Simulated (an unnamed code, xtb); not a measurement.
## Ligand exchange: C3H9N + SiH4 → C3H10Si + NH3

Species: C3H9N `CC(C)N`, singlet; SiH4 (silane) `[SiH4]`, singlet; C3H10Si `CC(C)[SiH3]`, singlet; NH3 (ammonia) `N`, singlet. The partners trade NH2 for SiH3: C–NH2 and H–SiH3 bonds give way to C–SiH3 and H–NH2.

Shapes, held fixed at every level: PBE0-D4/def2-TZVP. Flexible molecules stand in one conformer, not always the lowest. Programs: unnamed code, xtb 6.7.1, xtb 6.7.1 later snapshot. The zero-point and thermal change to 298 K, harmonic and unscaled (PBE0-D4/def2-TZVP), is +4.0 kJ/mol.

Q: Estimate ΔH(298 K) of this reaction.

A: The highest level, CCSD(T)/CBS estimate, gives ΔH(298 K) = -45.7 kJ/mol; the levels span -47.4 to +164.1. They disagree on the sign: 1 of 8 are positive. GFN0-xTB strays far from the other rows. The column of differences is taken from that level and isn't an error. No measured value is set beside it here. The CBS estimate extrapolates MP2 from def2-TZVPP and def2-QZVPP and adds CCSD(T) − MP2 in the triple-zeta set, cores frozen.

```
               level                    kind  ΔH(298 K) (kJ/mol)  less CCSD(T)/CBS estimate
            GFN0-xTB          semi-empirical              +164.1                     +209.8
         HF/def2-SVP            Hartree–Fock               -19.8                      +25.9
  PBE0-D4/def2-TZVPP           global hybrid               -45.5                       +0.2
  wB97X-V/def2-TZVPP  range-separated hybrid               -40.3                       +5.4
        MP2/def2-SVP     perturbation theory               -30.0                      +15.7
      MP2/def2-TZVPP     perturbation theory               -47.4                       -1.7
     CCSD/def2-TZVPP   coupled cluster or CI               -40.9                       +4.8
CCSD(T)/CBS estimate   coupled cluster or CI               -45.7                        0.0
```

Cost: PBE0-D4/def2-TZVP vibrational analysis in the unnamed code (4 runs, 4 to 14 atoms), 7.5 s to 2.5 min each on 2 to 4 threads. The times give a sense of scale. Some hosts were shared with other jobs. The unnamed code was a development build.
